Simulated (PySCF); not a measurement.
HF2, charge -1, singlet, at a GFN2-xTB geometry.

The PySCF input:
```python
from pyscf import gto, scf, mp

mol = gto.M(
    atom='''
F    -0.00000000   -0.00000000   -1.14069843
H     0.00000000    0.00000000    0.00000000
F     0.00000000    0.00000000    1.14069843
''',
    basis='pcseg-2',
    charge=-1,
    verbose=4,
)

mf = scf.RHF(mol)
mf.kernel()

pt = mp.MP2(mf, frozen=2)
pt.kernel()
print('E(MP2) = %.10f' % pt.e_tot)
```

Question: What does this run give for the SCF-reference HOMO-LUMO gap, SCF-reference HOMO energy, total energy, MP2 correlation energy, number of basis functions?

Answer: 
* **SCF-reference HOMO-LUMO gap**: 17.93 eV
* **SCF-reference HOMO energy**: -7.57 eV
* **total energy**: -200.118493 Ha
* **MP2 correlation energy**: -0.5437 Eh
* **number of basis functions**: 74
